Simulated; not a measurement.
The lutetium ion Lu35+, configuration [Kr] (the NIST ground configuration).

Calculated with a radial shooting solver on a logarithmic mesh with Libxc functionals: Dirac Kohn-Sham, PBE, spin-unpolarised, spherical densities, finite nucleus; Fermi nuclear charge, rms radius 5.37 fm.

Energy parts (hartree):
| part | energy |
|---|---|
| total | -13883.1201 |
| kinetic | 15554.9494 |
| electron-nucleus | -32451.4521 |
| Hartree | 3258.4699 |
| exchange-correlation | -245.0873 |

Orbitals (lengths in bohr, moments of r in powers of bohr; <r^-3> diverges for s and p1/2; r(max) is where P^2 peaks):
orbital  occ.  eigenvalue (hartree)  <r^-3>   r(max)      <r^2>  <1/r>
1s1/2       2             -2374.209       -  0.01213  0.0005123  82.18
2s1/2       2             -448.6121       -  0.06948   0.007851  19.90
2p1/2       2             -430.7531       -  0.05192   0.005634  19.86
2p3/2       4             -389.6597   14160  0.05844   0.006838  16.97
3s1/2       2             -141.5132       -   0.1949    0.05042  7.383
3p1/2       2             -133.7260       -   0.1828    0.04631  7.299
3p3/2       4             -124.7234    3240   0.1959    0.05256  6.558
3d3/2       4             -111.7088   557.3   0.1537    0.04071  6.441
3d5/2       6             -109.7261   481.2   0.1574    0.04241  6.263
4s1/2       2             -63.72326       -   0.4212     0.2077  3.476
4p1/2       2             -60.42409       -   0.4177     0.2070  3.405
4p3/2       4             -57.66298    1015   0.4392     0.2268  3.161

The highest occupied level is 4p3/2 at -1569.1 eV. Summed over all electrons, <r^2> = 2.613 bohr^2, which gives a Langevin (diamagnetic) susceptibility term of -2.07 x 10^-6 cm^3/mol. The density falls to 0.001 e/bohr^3 at r = 1.11 bohr.

Timing: the run behind this took 0.12 s on one thread (processor not recorded).
